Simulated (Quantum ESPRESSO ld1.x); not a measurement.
The aim is the astatine ion At2+ in [Hg] 6p3. What will ld1.x (Quantum ESPRESSO 7.5) do with this input?

```
 &input
    zed=85.0,
    iswitch=1,
    rel=1,
    lsd=1,
    dft='PBE',
    config='[Hg] 6p3',
    prefix='ld1',
    max_out_wfc=37,
    file_charge='ld1.rho',
 /
```

Answer. Silently wrong. The run ends normally, but in this build (ld1.x 7.5) Etot and Exc of a spin-polarised run lack the gradient corrections of exchange and correlation and come out near their LSDA values (nitrogen, PBE: -54.132 hartree against -54.536 from two other codes). The eigenvalues and orbitals are those of the GGA; the energies must not be used.

Output (excerpt):

```
     Program LD1 v.7.5 starts

     --------------------------- All-electron run ----------------------------

     scalar relativistic calculation

     atomic number is 85.00
     dft =PBE   lsd =1 sic =0 latt =0  beta=0.20 tr2=1.0E-14
     Exchange-correlation= PBE
                           (   1   4   3   4   0   0   0)
     mesh =2131 r(mesh) =  99.22091 a.u. xmin = -8.00 dx = 0.00800
     1 Ry =  13.60569312 eV, c = 137.03599908

     n l     nl                  e(Ry)          e(Ha)          e(eV)
     1 0     1S 1( 1.00)     -7053.2312     -3526.6156    -95964.0987
     2 0     2S 1( 1.00)     -1279.8073      -639.9036    -17412.6650
     2 1     2P 1( 3.00)     -1088.2674      -544.1337    -14806.6328
     3 0     3S 1( 1.00)      -313.3199      -156.6600     -4262.9350
     3 1     3P 1( 3.00)      -259.0004      -129.5002     -3523.8796
     4 0     4S 1( 1.00)       -74.8714       -37.4357     -1018.6771
     4 1     4P 1( 3.00)       -57.0891       -28.5446      -776.7369
     3 2     3D 1( 5.00)      -206.2445      -103.1223     -2806.0995
     5 0     5S 1( 1.00)       -15.1134        -7.5567      -205.6281
     5 1     5P 1( 3.00)        -9.9893        -4.9946      -135.9110
     4 2     4D 1( 5.00)       -37.3232       -18.6616      -507.8084
     6 0     6S 1( 1.00)        -2.7976        -1.3988       -38.0634
     5 2     5D 1( 5.00)        -4.3158        -2.1579       -58.7188
     4 3     4F 1( 7.00)       -15.7003        -7.8501      -213.6129
     6 1     6P 1( 3.00)        -1.7649        -0.8825       -24.0134
     1 0     1S 2( 1.00)     -7053.2263     -3526.6131    -95964.0321
     2 0     2S 2( 1.00)     -1279.8054      -639.9027    -17412.6394
     2 1     2P 2( 3.00)     -1088.2640      -544.1320    -14806.5855
     3 0     3S 2( 1.00)      -313.3171      -156.6585     -4262.8959
     3 1     3P 2( 3.00)      -258.9971      -129.4986     -3523.8351
     4 0     4S 2( 1.00)       -74.8665       -37.4333     -1018.6110
     4 1     4P 2( 3.00)       -57.0839       -28.5420      -776.6665
     3 2     3D 2( 5.00)      -206.2415      -103.1208     -2806.0588
     5 0     5S 2( 1.00)       -15.0992        -7.5496      -205.4356
     5 1     5P 2( 3.00)        -9.9750        -4.9875      -135.7167
     4 2     4D 2( 5.00)       -37.3174       -18.6587      -507.7292
     6 0     6S 2( 1.00)        -2.6448        -1.3224       -35.9841
     5 2     5D 2( 5.00)        -4.2825        -2.1413       -58.2664
     4 3     4F 2( 7.00)       -15.6937        -7.8469      -213.5240
     6 1     6P 2( 0.00)        -1.5910        -0.7955       -21.6468

     final scf error:  4.7E-15 reached in  27 iterations

     Etot =  -45710.159758 Ry,  -22855.079879 Ha, -621918.406267 eV
     Total magnetization:    3.00 Bohr mag.

     Ekin =   52286.594083 Ry,   26143.297042 Ha,  711395.353545 eV
     Encl = -114519.122552 Ry,  -57259.561276 Ha,-1558112.038152 eV
     Eh   =   17319.910792 Ry,    8659.955396 Ha,  235649.391152 eV
     Exc  =    -797.542081 Ry,    -398.771041 Ha,  -10851.112811 eV
```

Run on one thread of a shared host, so times are rough (Intel(R) Xeon(R) Processor @ 2.60GHz): 0.96 s of CPU time, 1.7 s wall, 27 iterations on 2131 mesh points.
